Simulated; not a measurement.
Trial structure: [stibine]+ (intended: bonds Sb1–H2, Sb1–H3, Sb1–H4), bond Sb1-H4 stretched by 0.9 A.

```xyz
4

Sb    -0.1768     0.0257     0.8771
H     -1.0552    -1.0100    -0.1197
H     -0.6437     1.3126    -0.1041
H      1.8756    -0.3284    -0.6534
```
Charge +1, spin multiplicity 2.

**Question.** Where does a relaxation with frozen-core MP2/def2-TZVP with def2 ECPs, unrestricted take it?

**Answer.** After 9 energy evaluations the energy has fallen by 45.8 kcal/mol and the intended bonds are there. Against the start: Newly counted as bonds: Sb1–H4 (2.58 → 1.66 Å). The end point (C3v): minimum.

Final geometry:
```xyz
4

Sb     0.0502    -0.0114     0.3785
H     -1.0234    -1.2039    -0.0289
H     -0.5471     1.4826    -0.0111
H      1.5202    -0.2673    -0.3386
```

At the end point <S²> of the reference = 0.75. Spin–orbit coupling is left out, which matters for heavy atoms. Bonds are judged by distance (1.2 times the sum of covalent radii, 1.32 for bridging hydrogen, 1.5 where pieces are held stiffly; atoms across a flat four-ring of two O, N, S or halogen bridges, and doubly bridged s-block atoms, are not joined).

The first relaxation and Hessian took roughly 80 core-seconds.
